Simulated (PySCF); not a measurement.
Results of a calculation; reference values are marked as such.
**Cd2O2**

The system: Cd2O2, a molecule (built as: ring of 2); neutral, singlet. The structure was relaxed in the gas phase by PBE0-D3(BJ)/def2-SVP. Frequencies by PBE0-D3(BJ)/def2-SVP show no clear imaginary mode.

The lowest triplet lies only 0.88 eV up at this geometry (Tamm-Dancoff CAM-B3LYP/def2-SVPD) and falls further when it relaxes, so it may lie near or below this singlet. Shieldings at and next to the centre that carries it rest on this small gap and are unreliable.

SMILES: [O]1[Cd][O][Cd]1

Coordinates in Å:
```
Cd1     0.874   -0.764    0.723
O2      0.913    1.271    0.246
Cd3    -0.860    0.748   -0.728
O4     -0.899   -1.285   -0.251
```

Shieldings: GIAO PBE0/pcSseg-1, def2-SVP on Cd; none for Cd.  Core levels by delta-SCF with SCAN, pcX-2 on the ionised atom and pcseg-1 elsewhere (x2c-SVPall past Kr), spin-free X2C; from the vacuum level, for chosen atoms.

(1) Give the NMR and core-level values of the distinct atoms.

(2) By CAM-B3LYP/def2-SVPD (TDDFT singlets, Tamm-Dancoff triplets), where does absorption start?

## Answers

(1) 
```csv
atoms,bonded to,σ (ppm),δ (ppm),core level (eV)
O2 O4,2 Cd,-315.3,-,1s 534.38
```

Values are those of this one static structure; atoms that internal rotation interchanges would show their mean in an NMR spectrum.

The core-hole state of O2 is spin-contaminated (⟨S²⟩ 0.79 against 0.75 for a pure doublet), so that value and differences from it are less sure.

(2) The first singlet with intensity lies at 1.69 eV (f 0.011); what lies below it is dark. The lowest singlet lies at 1.60 eV (f 0.000), the strongest of the first 6 at 2.35 eV (f 0.019), the lowest triplet at 0.88 eV.

Shieldings and excitations lack spin-orbit coupling, which matters at and next to atoms heavier than Zn. Atoms past Kr carry effective core potentials, except in core-level runs.

The 3 runs behind this took 52 s in all, one thread each of Arm Neoverse V1 on a shared host, launched as `OMP_NUM_THREADS=1 python cluster_run.py task.json out`.
